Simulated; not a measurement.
Si₂Ge₃. The state is a singlet with charge 0. Geometry PBE-D4/def2-SVP, basis def2-TZVP.

Cartesian coordinates in Å:
```
Si -0.174 1.943 0.350
Si 1.712 0.853 -0.561
Ge -0.234 -0.209 1.365
Ge -0.119 -0.464 -1.306
Ge -1.185 -2.123 0.151
```

```csv
run,HOMO (eV),LUMO (eV)
A,-6.05,-3.23
B,-5.46,-3.85
C,-8.19,-1.52
D,-5.24,-3.81
```

LC-ωPBE has ω = 0.4 bohr⁻¹. Another isomer (singlet) lies 0.29 eV lower at PBE0-D4/def2-TZVP; other spin states weren't run for this one.

The runs used LC-ωPBE, PBE, PBE0, r2SCAN. Estimate which is which.

A PBE0 (25 % exact exchange); B r2SCAN (0 % exact exchange); C LC-ωPBE (range-separated); D PBE (0 % exact exchange). Exact exchange lowers occupied and raises empty levels; among semilocal functionals meta-GGAs tend to open the gap a little, and such runs are hard to tell apart. The gap grows from 1.43 eV (PBE) to 6.67 eV (LC-ωPBE). The restricted singlet is unstable towards broken spin symmetry in Hartree–Fock (as tested in another run); at PBE0-D4/def2-TZVP, r2SCAN-D4/def2-TZVP, LC-ωPBE/def2-TZVP, PBE-D4/def2-TZVP this wasn't settled.

Wall time of the runs with 5 atoms in the input: PBE-D4/def2-TZVP single point, 2.3 s; LC-wPBE/def2-TZVP single point, 3.4 s; PBE0-D4/def2-TZVP single point, 4.2 s; r2SCAN-D4/def2-TZVP single point, 4.4 s. They ran on 4 threads of Intel Xeon at 2.6 GHz. Each time covers all that its run computed. The hosts were shared, and the program was a development build.
